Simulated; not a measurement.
An input meant for the cluster Rb3H2²⁺ (charge 2, doublet; with a point charge).

```yaml
crystal:
  periodic: [false, false, false]
  atoms:
    - {symbol: Rb, position_ang: [-4.819454, 1.724812, 0.069289]}
    - {symbol: Rb, position_ang: [0.218750, 0.496850, 0.056189]}
    - {symbol: Rb, position_ang: [4.537096, -2.368508, -0.128222]}
    - {symbol: H, position_ang: [2.440757, -0.983950, -0.040095]}
    - {symbol: H, position_ang: [-2.377150, 1.130786, 0.042838]}
basis:
  gaussian: {orbitals: def2-SVPD, point_charges: [{charge: 0.50, position_ang: [8.452, -0.297, 0.986]}]}
total_charge: 2
magnetization: {spin_polarized: true, initial_magnetization: 1}
hamiltonian: {xc: {name: HF}}
correlation: {method: mp2, frozen_orbitals: {Rb: 9}}
scf: {lower_state_search: full}
output: {forces: true}
```

```sh
$ dft run in.yaml --threads 4 --pin off --events-out ev --progress --plain --max-ram 3916MiB
```

(1) Predict how the program answers.

## Answers

(1) The program refused the input. Frozen orbitals are typed for one element alone, and the program wants a count for each (the count typed has to fit that element's core, too).
```
Functional definition: HF
Error: "frozen_orbitals" has no count for H
```

Time and hardware: the run behind this (5 atoms in its input) lasted 0.05 s of wall time on 4 threads of Arm Neoverse V2. The host was shared, and the program was a development build.
